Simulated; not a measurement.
The numbers below are computed, except where a source is named.
Question: The mean radii <r> (bohr) of the occupied orbitals of an atom or ion are listed with their occupations. Level of theory: Dirac Kohn-Sham, PBE, spin-unpolarised, spherical densities, point nucleus (a radial shooting solver on a logarithmic mesh with Libxc functionals).

| orbital | occ. | <r> |
|---|---|---|
| 1s1/2 | 2 | 0.01528 |
| 2s1/2 | 2 | 0.06355 |
| 2p1/2 | 2 | 0.05196 |
| 2p3/2 | 4 | 0.06126 |
| 3s1/2 | 2 | 0.1652 |
| 3p1/2 | 2 | 0.1559 |
| 3p3/2 | 4 | 0.1728 |
| 3d3/2 | 4 | 0.1498 |
| 3d5/2 | 6 | 0.1549 |
| 4s1/2 | 2 | 0.3630 |
| 4p1/2 | 2 | 0.3632 |
| 4p3/2 | 4 | 0.3983 |
| 4d3/2 | 4 | 0.4000 |
| 4d5/2 | 6 | 0.4110 |
| 4f5/2 | 6 | 0.4149 |
| 4f7/2 | 8 | 0.4208 |
| 5s1/2 | 2 | 0.7892 |
| 5p1/2 | 2 | 0.8347 |
| 5p3/2 | 4 | 0.9201 |
| 5d3/2 | 4 | 1.098 |
| 5d5/2 | 6 | 1.134 |
| 6s1/2 | 2 | 1.887 |
| 6p1/2 | 1 | 2.181 |
| 6p3/2 | 2 | 2.429 |

Name the element and its charge. Open shells, if any, are shared by 2j + 1.

Answer: Z = 85, astatine, charge +2: At2+ in [Hg] 6p3. The 1s radius gives Z: for a bare nucleus <r> = (2 gamma + 1)/(2Z) with gamma = sqrt(1 - (Z/c)^2), 0.01511 bohr for Z = 85, and screening makes it slightly larger (0.01528 here). The occupations add up to 83, and the charge is Z minus that.

Run time: the run behind this took 0.18 s (wall time) on one thread (processor not recorded).
